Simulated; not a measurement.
Consider the formal exchange of groups at a B–Sn bond: `C[BH][SnH2][GaH2]` + `FCCl` → `CBC(F)Cl` + `[GaH2][SnH3]`.

Isolated molecules relaxed with PBE0-D4/def2-TZVP; ΔE leaves out vibrations. CCSD(T)/CBS adds triple-zeta CCSD(T) − MP2 to the extrapolated MP2 energy (def2 sets, frozen cores). This one scheme is used for every species. DFT in def2-TZVPP. Elements past krypton have def2 core potentials. For Ga, Sn outer-core shells are correlated without core-valence functions, which leaves a few kJ/mol of doubt a bond. Scalar relativity is left out up to krypton. Each species was taken in one conformer, which may not be the lowest. Close contacts that the SMILES don't draw, and that count in the energies: Cl···B 2.39 Å in `CBC(F)Cl`.

Problem. Is it downhill or uphill in electronic energy at CCSD(T)/CBS, and by how much? (Best estimate.)

Solution. Computed: Downhill: ΔE = -0.10 eV.

Problem. What do these levels give: B2PLYP, PBE, PBE0, SCS-MP2/def2-TZVPP, SCS-MP2/def2-QZVPP, CCSD/CBS(def2)? (An estimate is asked.)

Solution. The program gave: B2PLYP -0.17, PBE -0.18, PBE0 -0.17, SCS-MP2/def2-TZVPP -0.13, SCS-MP2/def2-QZVPP -0.10, CCSD/CBS(def2) -0.08 eV.

Largest T1 diagnostic among the species: 0.014.

Wall-clock times of runs on species here: PBE0-D4/def2-TZVP vibrational analysis (3 runs), 9.5 s to 3.1 min each. They ran on 2 to 4 threads of AMD EPYC 7R13 or Arm Neoverse V2, plus one NVIDIA H100 GPU for one of the runs. Shared hosts and GPUs; development build.
